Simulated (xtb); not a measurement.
xtb input (GFN2-xTB):

```bash
xtb mol.xyz --gfn 2 --sp --chrg 0 --uhf 2
```
mol.xyz:
```
3

Mg     0.76862717     0.74646260     1.00834911
Cl     0.69058726    -0.01949835    -1.26968230
Cl    -1.23314762    -0.50741643     0.55790645
```

Output:

```
-----------------------------------------------------------
     |                   =====================                   |
     |                           x T B                           |
     |                   =====================                   |
     |                         S. Grimme                         |
     |          Mulliken Center for Theoretical Chemistry        |
     |                    University of Bonn                     |
      -----------------------------------------------------------

   xtb is free software: you can redistribute it and/or modify it under
   the terms of the GNU Lesser General Public License as published by
   the Free Software Foundation, either version 3 of the License, or
   (at your option) any later version.

   xtb is distributed in the hope that it will be useful,
   but WITHOUT ANY WARRANTY; without even the implied warranty of
   MERCHANTABILITY or FITNESS FOR A PARTICULAR PURPOSE.  See the
   GNU Lesser General Public License for more details.

   Cite this work as:
   * C. Bannwarth, E. Caldeweyher, S. Ehlert, A. Hansen, P. Pracht,
     J. Seibert, S. Spicher, S. Grimme, WIREs Comput. Mol. Sci., 2020, 11,
     e01493. DOI: 10.1002/wcms.1493

   for GFN2-xTB:
   * C. Bannwarth, S. Ehlert and S. Grimme., J. Chem. Theory Comput., 2019,
     15, 1652-1671. DOI: 10.1021/acs.jctc.8b01176
   for GFN1-xTB:
   * S. Grimme, C. Bannwarth, P. Shushkov, J. Chem. Theory Comput., 2017,
     13, 1989-2009. DOI: 10.1021/acs.jctc.7b00118
   for GFN0-xTB:
   * P. Pracht, E. Caldeweyher, S. Ehlert, S. Grimme, ChemRxiv, 2019, preprint.
     DOI: 10.26434/chemrxiv.8326202.v1
   for GFN-FF:
   * S. Spicher and S. Grimme, Angew. Chem. Int. Ed., 2020, 59, 15665-15673.
     DOI: 10.1002/anie.202004239

   for ALPB and GBSA implicit solvation:
   * S. Ehlert, M. Stahn, S. Spicher, S. Grimme, J. Chem. Theory Comput.,
     2021, 17, 4250-4261. DOI: 10.1021/acs.jctc.1c00471

   for ddCOSMO and CPCM-X implicit solvation:
   * M. Stahn, S. Ehlert, S. Grimme, J. Phys. Chem. A,
     2023, XX, XXXX-XXXX. DOI: 10.1021/acs.jpca.3c04382

   for DFT-D4:
   * E. Caldeweyher, C. Bannwarth and S. Grimme, J. Chem. Phys., 2017,
     147, 034112. DOI: 10.1063/1.4993215
   * E. Caldeweyher, S. Ehlert, A. Hansen, H. Neugebauer, S. Spicher,
     C. Bannwarth and S. Grimme, J. Chem. Phys., 2019, 150, 154122.
     DOI: 10.1063/1.5090222
   * E. Caldeweyher, J.-M. Mewes, S. Ehlert and S. Grimme, Phys. Chem. Chem. Phys.
     2020, 22, 8499-8512. DOI: 10.1039/D0CP00502A

   for sTDA-xTB:
   * S. Grimme and C. Bannwarth, J. Chem. Phys., 2016, 145, 054103.
     DOI: 10.1063/1.4959605

   in the mass-spec context:
   * V. Asgeirsson, C. Bauer and S. Grimme, Chem. Sci., 2017, 8, 4879.
[...]
             Fermi-level           -0.3033333 Eh           -8.2541 eV

 transition dipole moment (au) for excitation:           8           9
     X       Y       Z
   0.3115   0.0790  -0.2960  total (au/Debye):    0.437   1.111
 dE (eV)             :    1.986
 oscillator strength :  0.13138E-01

 SCC (total)                   0 d,  0 h,  0 min,  0.011 sec
 SCC setup                      ...        0 min,  0.000 sec (  1.805%)
 Dispersion                     ...        0 min,  0.000 sec (  0.364%)
 classical contributions        ...        0 min,  0.000 sec (  0.294%)
 integral evaluation            ...        0 min,  0.002 sec ( 13.817%)
 iterations                     ...        0 min,  0.004 sec ( 41.032%)
 molecular gradient             ...        0 min,  0.002 sec ( 17.234%)
 printout                       ...        0 min,  0.003 sec ( 25.172%)

         :::::::::::::::::::::::::::::::::::::::::::::::::::::
         ::                     SUMMARY                     ::
         :::::::::::::::::::::::::::::::::::::::::::::::::::::
         :: total energy              -9.643882060103 Eh    ::
         :: gradient norm              0.005363353923 Eh/a0 ::
         :: HOMO-LUMO gap              6.756325856541 eV    ::
         ::.................................................::
         :: SCC energy                -9.645080795166 Eh    ::
         :: -> isotropic ES            0.033147831079 Eh    ::
         :: -> anisotropic ES          0.000061062918 Eh    ::
         :: -> anisotropic XC          0.000518709858 Eh    ::
         :: -> dispersion             -0.001884736724 Eh    ::
         :: repulsion energy           0.001198735062 Eh    ::
         :: add. restraining           0.000000000000 Eh    ::
         :: total charge              -0.000000000000 e     ::
         :::::::::::::::::::::::::::::::::::::::::::::::::::::

           -------------------------------------------------
          |                Property Printout                |
           -------------------------------------------------

    * Orbital Energies and Occupations

         #    Occupation            Energy/Eh            Energy/eV
      -------------------------------------------------------------
         1        2.0000           -1.0569599             -28.7613
         2        2.0000           -1.0447391             -28.4288
         3        2.0000           -0.4632759             -12.6064
         4        2.0000           -0.4458372             -12.1318
         5        2.0000           -0.4384229             -11.9301
         6        2.0000           -0.4279307             -11.6446
         7        2.0000           -0.4213021             -11.4642
         8        1.0000           -0.3954354             -10.7603
Note: The following floating-point exceptions are signalling: IEEE_UNDERFLOW_FLAG IEEE_DENORMAL
normal termination of xtb
         9        1.0000           -0.3224436              -8.7741 (HOMO)
        10                         -0.0741532              -2.0178 (LUMO)
        11                         -0.0523539              -1.4246
        12                         -0.0380635              -1.0358
        13                         -0.0194898              -0.5303
        14                         -0.0116973              -0.3183
        15                          0.0031975               0.0870
        16                          0.0253281               0.6892
        17                          0.0262850               0.7153
        18                          0.0265561               0.7226
        19                          0.0271460               0.7387
        20                          0.0275417               0.7494
       ...                                ...                  ...
        27                          0.6595928              17.9484
      -------------------------------------------------------------
                  HL-Gap            0.2482904 Eh            6.7563 eV
             Fermi-level           -0.3033333 Eh           -8.2541 eV

     #   Z          covCN         q      C6AA      α(0)
     1  12 Mg       1.438     0.371   129.052    28.272
     2  17 Cl       1.119    -0.185   105.006    15.677
     3  17 Cl       1.119    -0.185   105.006    15.677

 Mol. C6AA /au·bohr⁶  :        960.057155
 Mol. C8AA /au·bohr⁸  :      54198.048802
 Mol. α(0) /au        :         59.627298

Wiberg/Mayer (AO) data.
largest (>0.10) Wiberg bond orders for each atom

 ---------------------------------------------------------------------------
     #   Z sym  total        # sym  WBO       # sym  WBO       # sym  WBO
 ---------------------------------------------------------------------------
     1  12 Mg   1.122 --     3 Cl   0.561     2 Cl   0.561
     2  17 Cl   1.054 --     1 Mg   0.561     3 Cl   0.493
     3  17 Cl   1.054 --     1 Mg   0.561     2 Cl   0.493
 ---------------------------------------------------------------------------

Topologies differ in total number of bonds
Writing topology from bond orders to xtbtopo.mol

molecular dipole:
                 x           y           z       tot (Debye)
 q only:        0.729       0.708       0.956
   full:        0.789       0.766       1.035       3.840
molecular quadrupole (traceless):
                xx          xy          yy          xz          yz          zz
 q only:       -0.860       0.532       0.801       3.094       1.752       0.060
  q+dip:       -1.038       0.654       0.959       3.740       2.126       0.079
   full:       -0.814       0.211       0.927       2.745       1.368      -0.113

           -------------------------------------------------
          | TOTAL ENERGY               -9.643882060103 Eh   |
          | GRADIENT NORM               0.005363353923 Eh/α |
          | HOMO-LUMO GAP               6.756325856541 eV   |
           -------------------------------------------------

------------------------------------------------------------------------
------------------------------------------------------------------------
 total:
 SCF:
```
